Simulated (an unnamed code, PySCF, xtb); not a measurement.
Energy difference R1 + 2 R2 → P1, each structure at its B3LYP-D3(BJ)/def2-TZVP stationary point, reached from a drawn start (curvature not checked).
R1: O2Sn (SMILES [O]=[Sn]=[O]), charge 0, multiplicity 1.
P1: H4O4Sn (SMILES [OH][Sn]([OH])([OH])[OH]), charge 0, multiplicity 1.
R2: H2O (SMILES O), charge 0, multiplicity 1.

| level | reaction energy (kcal/mol) |
|---|---|
| GFN1-xTB | -78.66 |
| GFN2-xTB | -60.35 |
| SVWN5/def2-TZVPP | -105.83 |
| PBE/def2-TZVPP | -89.32 |
| revPBE-D4/def2-TZVPP | -88.18 |
| r2SCAN-D3(BJ)/def2-TZVPP | -102.91 |
| B3LYP-D3(BJ)/def2-TZVPP | -99.88 |
| B3LYP-D4/def2-TZVPP | -100.07 |
| BHLYP/def2-TZVPP | -113.79 |
| CAM-B3LYP/def2-TZVPP | -107.56 |
| B2PLYP-D3(BJ)/def2-TZVPP | -98.44 |
| B2PLYP-D4/def2-TZVPP | -98.28 |
| MP2/def2-SVP | -105.80 |
| MP2/def2-TZVPP | -103.66 |
| MP2/CBS(def2-TZVPP, def2-QZVPP) | -104.22 |
| SCS-MP2/def2-SVP | -107.00 |
| SCS-MP2/def2-QZVPP | -104.73 |
| CCSD/def2-TZVPP | -113.24 |
| CCSD(T)/def2-TZVPP | -106.80 |
| MP2/CBS(def2-TZVPP, def2-QZVPP) + ΔCCSD(T)/def2-TZVPP | -107.36 |

P less R. No zero-point or thermal terms; no spin–orbit coupling. One arrangement of each flexible species, with no search for the lowest.

Frozen-core correlation throughout. In cc and def2 sets filled d and f shells under p-block atoms count as core. CBS(a, b) extrapolates the correlation energy as X⁻³ and adds the Hartree–Fock energy of set b.

Codes used: the unnamed code with Gaussian orbitals; PySCF for the D3/D4 terms; xtb for the GFN methods. All values are computed, each at the level named. Elements past Kr take the def2 small-core potentials, without spin–orbit coupling.
